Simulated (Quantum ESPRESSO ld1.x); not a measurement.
The numbers below are computed, except where a source is named.
The berkelium ion Bk20+, configuration [Xe] 4f14 5d9. Code: ld1.x of Quantum ESPRESSO 7.5. Model: Dirac Kohn-Sham, PW91, spin-unpolarised, spherical densities, point nucleus; open shells fill j = l - 1/2 first.

Radial electron density D(r) = 4 pi r^2 rho(r):

```
   r/bohr * D(r) (the largest magnitude, 190, reaches the edge; | marks zero)
0.0005174 |   *
0.0005975 |    *
0.0006846 |     *
0.0007906 |      *
0.0009058 |       *
 0.001046 |         *
 0.001208 |          *
 0.001384 |            *
 0.001598 |               *
 0.001831 |                 *
 0.002115 |                    *
 0.002443 |                       *
 0.002798 |                          *
 0.003232 |                              *
 0.003703 |                                 *
 0.004276 |                                    *
 0.004938 |                                       *
 0.005658 |                                          *
 0.006534 |                                           *
 0.007486 |                                            *
 0.008646 |                                            *
 0.009985 |                                           *
  0.01144 |                                         *
  0.01321 |                                        *
  0.01514 |                                      *
  0.01748 |                                      *
  0.02019 |                                        *
  0.02313 |                                          *
  0.02671 |                                              *
   0.0306 |                                                  *
  0.03534 |                                                     *
  0.04081 |                                                      *
  0.04676 |                                                    *
    0.054 |                                                *
  0.06237 |                                             *
  0.07145 |                                            *
  0.08252 |                                               *
  0.09454 |                                                   *
   0.1092 |                                                     *
   0.1261 |                                                  *
   0.1445 |                                           *
   0.1668 |                                    *
   0.1911 |                                 *
   0.2208 |                                   *
   0.2549 |                                      *
   0.2921 |                                      *
   0.3373 |                               *
   0.3865 |                       *
   0.4463 |                *
   0.5155 |             *
   0.5905 |           *
    0.682 |          *
   0.7814 |       *
   0.9024 |    *
    1.042 | *
    1.194 |*
    1.379 *
     1.58 *
    1.824 *
    2.107 *
```

D(r) has 4 maxima, at r = 0.00792, 0.0389, 0.109, 0.267 bohr, and minima at 0.0167, 0.0687, 0.193 bohr, inside which lie 2.09, 10.86, 30.21 electrons.

Run time: the run behind this took 0.83 s (wall time) on one thread (processor not recorded).
